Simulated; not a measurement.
Values are calculated unless marked as measured or tabulated.
All-electron atom: Bi in [Hg] 6p3. Level of theory: Dirac Kohn-Sham, LDA (Slater exchange, Perdew-Zunger correlation), spin-unpolarised, spherical densities, finite nucleus; open shells fill j = l - 1/2 first; Fermi nuclear charge, rms radius 5.5211 fm (a radial shooting solver on a logarithmic mesh with Libxc functionals).

Radial electron density D(r) = 4 pi r^2 rho(r):

```
   r/bohr * D(r) (the largest magnitude, 156, reaches the edge; | marks zero)
0.0007172 |  *
0.0008483 |   *
 0.001004 |    *
 0.001197 |     *
 0.001416 |       *
 0.001675 |         *
 0.001981 |           *
 0.002343 |              *
 0.002772 |                 *
 0.003279 |                     *
  0.00391 |                         *
 0.004625 |                             *
 0.005471 |                                 *
 0.006472 |                                     *
 0.007656 |                                        *
 0.009057 |                                          *
  0.01071 |                                          *
  0.01278 |                                         *
  0.01511 |                                        *
  0.01788 |                                      *
  0.02115 |                                     *
  0.02502 |                                      *
  0.02959 |                                          *
  0.03501 |                                               *
  0.04174 |                                                    *
  0.04938 |                                                      *
  0.05841 |                                                    *
   0.0691 |                                               *
  0.08174 |                                           *
  0.09669 |                                            *
   0.1144 |                                                *
   0.1364 |                                                   *
   0.1613 |                                               *
   0.1909 |                                     *
   0.2258 |                              *
   0.2671 |                              *
   0.3159 |                                 *
   0.3737 |                                 *
   0.4457 |                          *
   0.5272 |                  *
   0.6236 |            *
   0.7377 |         *
   0.8727 |        *
    1.032 |      *
    1.221 |    *
    1.456 |  *
    1.723 | *
    2.038 |*
     2.41 |*
    2.851 |*
    3.373 *
     3.99 *
    4.758 *
    5.628 *
    6.658 *
    7.876 *
    9.316 *
    11.02 *
```

D(r) has 4 maxima, at r = 0.0105, 0.0486, 0.135, 0.345 bohr, and minima at 0.0210, 0.0864, 0.247 bohr, inside which lie 2.05, 11.02, 30.17 electrons.

Run time: the calculation behind this took 0.19 s (wall time) on one thread (processor not recorded).
